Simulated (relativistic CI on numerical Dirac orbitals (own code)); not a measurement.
**One change at a time: Ts⁹²⁺**

Base calculation: Dirac-Coulomb-Breit CI, KLI orbitals optimised for each configuration, a model potential for QED, unscaled Slater integrals.

CI space (outside the closed core [Ne]): 3s²3p⁶3d⁷, 3s²3p⁵3d⁸, 3s²3p⁴3d⁹, 3s3p⁶3d⁸, 3p⁶3d⁹, 3s²3p⁶3d⁶4s, 3s3p⁵3d⁹, 3s²3p⁶3d⁶4p, 3s²3p⁶3d⁶4d, 3s²3p⁴3d⁸4s, 3s²3p⁵3d⁷4s, 3s²3p⁶3d⁵4s², 3s²3p⁶3d⁶4f, 3s²3p⁴3d⁸4p, 3s²3p⁶3d⁵4s4p, 3s²3p⁵3d⁷4p, 3s²3p⁴3d⁸4d, 3s²3p⁶3d⁵4s4d, 3s²3p⁶3d⁶5s, 3s²3p⁶3d⁵4p², 3s²3p⁵3d⁶4s², 3s²3p⁵3d⁷4d, 3s3p⁵3d⁸4s, 3s²3p⁶3d⁶5p, 3s²3p⁵3d⁷4f, 3s²3p⁶3d⁶5d, 3s3p⁶3d⁷4s, 3s²3p⁶3d⁶5f, 3s3p⁵3d⁸4d, 3s3p⁶3d⁷4p, 3s²3p⁵3d⁷5s, 3p⁶3d⁸4s, 3p⁶3d⁸4p, 3p⁶3d⁷4s². Levels of other configurations are missing.

Variants: (1) one mean potential for all configurations; (2) only the first 3 configurations. Shifts of the energy above 3s²3p⁶3d⁷ ⁴F9/2, in eV, for the lowest level and the first level of each name with at least 55 % of one term (blank where a level changes its place among those of its configuration and J or its character, or is not in the variant):

```csv
Level,Base,Δ(1),Δ(2)
3s²3p⁶3d⁷ ⁴F9/2,0.00,0.00,0.00
3s²3p⁶3d⁷ ⁴F7/2,591.72,-0.01,-0.40
3s²3p⁶3d⁷ ²H11/2,612.35,-0.01,-0.23
3s²3p⁶3d⁷ ²F7/2,630.97,-0.02,-0.17
3s²3p⁶3d⁷ ²F5/2,637.80,-0.02,-0.22
3s²3p⁶3d⁷ ²D3/2,675.06,-0.02,-0.36
3s²3p⁶3d⁷ ⁴F5/2,1194.77,-0.03,-0.70
3s²3p⁵3d⁸ ⁴G°11/2,1233.08,-1.45,-1.24
3s²3p⁵3d⁸ ⁴F°9/2,1266.23,-1.45,-0.45
3s²3p⁵3d⁸ ²P°1/2,1291.62,-1.44,-0.16
3s²3p⁵3d⁸ ²P°3/2,1320.56,-1.45,+0.04
3s²3p⁵3d⁸ ⁴G°9/2,1836.70,-1.45,-1.37
3s²3p⁵3d⁸ ²H°11/2,1868.47,-1.45,-1.32
3s²3p⁵3d⁸ ²G°9/2,1907.35,-1.44,-0.66
3s²3p⁵3d⁸ ²F°5/2,1932.77,-1.44,+0.23
3s²3p⁵3d⁸ ⁴D°1/2,2480.69,-1.44,-0.41
3s²3p⁴3d⁹ ⁴F9/2,2532.43,-2.79,-1.36
3s²3p⁴3d⁹ ²P1/2,2552.68,-2.79,-0.78
3s²3p⁴3d⁹ ²D5/2,2586.61,-2.78,-1.04
3s²3p⁴3d⁹ ⁴P1/2,3167.55,-2.78,-0.64
3s²3p⁴3d⁹ ²D3/2,3206.06,-2.77,-0.72
```

At this charge energies of transitions that change n are usually good to better than 1 %, and those within a shell (Δn = 0) to a few per cent.

Ionisation energy from the two ground configurations alone: base 14382.3 eV.

LS names give the leading component of a level, which can be under half, so a name can repeat, a term be missing and a line seem to break the LS rules.

Timing: 3 timed runs behind this took 0.11 to 7.4 s of wall time each, on one thread (processor not recorded).
